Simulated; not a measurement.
Reactions of `[SiH3]OCCCl`.

Program: an electronic-structure code. Geometries: PBE0-D4/def2-TZVP. ΔE: electronic, gas phase. CBS: MP2 limit from def2 TZ/QZ plus the TZ coupled-cluster correction, frozen cores. This one scheme is used for every species. Functionals use def2-TZVPP. Elements past krypton have def2 core potentials. For Ga, Sb outer-core shells are correlated without core-valence functions, which leaves a few kJ/mol of doubt a bond. Scalar relativity is left out up to krypton. One conformer a species, not always the lowest.

| reaction | ωB97X-V (eV) | CCSD(T)/CBS(def2) (eV) |
| --- | --- | --- |
| `[SiH3]OCCCl` + `C[Si](C)(O)O` → `C[Si](O)(O)[SiH3]` + `COCCCl` | 1.91 | 2.01 |
| `[SiH3]OCCCl` + `C[O][Sb]([CH3])[O]C` → `C[O][Sb]([SiH3])[O]C` + `COCCCl` | 1.54 | 1.63 |
| `[SiH3]OCCCl` + `[CH3][AlH2]` → `[CH3][AlH][CH2]CCl` + `O[SiH3]` | -0.75 | -0.85 |
| `[SiH3]OCCCl` + `[CH3][GaH][CH3]` → `[CH3][GaH][SiH3]` + `COCCCl` | 1.45 | 1.55 |
| `[SiH3]OCCCl` + `BO` → `BOCO[SiH3]` + `CCl` | 0.24 | 0.30 |
| `[SiH3]OCCCl` + H₂S → `[SiH3]OCCS` + HCl | -0.10 | -0.12 |
| `[SiH3]OCCCl` + `[CH3][AlH][SiH3]` → `[SiH3][AlH][CH2]CCl` + `CO[SiH3]` | 0.20 | 0.19 |
| `[SiH3]OCCCl` + CH₃OH → `COCCCl` + `O[SiH3]` | -0.11 | -0.11 |
| `[SiH3]OCCCl` + H–F → `FCCl` + `CO[SiH3]` | 0.53 | 0.69 |
| `[SiH3]OCCCl` + `CCC(O)O` → `OC(O)[SiH3]` + `CCOCCCl` | 1.70 | 1.76 |

Largest T1 diagnostic: 0.015, for `C[O][Sb]([SiH3])[O]C`.

Wall times of runs on species here: PBE0-D4/def2-TZVP vibrational analysis (19 runs), 1.2 s to 4.7 min each. They ran on 2 to 4 threads of various AMD EPYC and Arm Neoverse processors (where recorded), plus one NVIDIA H100 GPU for 2 of the runs. Some shared hosts and GPUs; development build.
